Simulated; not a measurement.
Input:

Input:
```yaml
crystal:
  periodic: [false, false, false]
  atoms:
    - {symbol: Mo, position_ang: [-0.00000000, -0.00000000, -0.65522540]}
    - {symbol: Cl, position_ang: [0.00000000, 0.00000000, 1.61879217]}
basis:
  gaussian:
    orbitals: def2-SVP
hamiltonian:
  xc: {name: PBE0}
magnetization: {spin_polarized: true, initial_magnetization: 3}
```

Task: Predict the final energy.

Result: -528.01350 Eh (PBE0/def2-SVP). The basis has 49 functions.

The spin state was set by rule; other spins were not relaxed.

The determinant is spin-contaminated: <S^2> is 4.73 against 3.75 for a pure state.
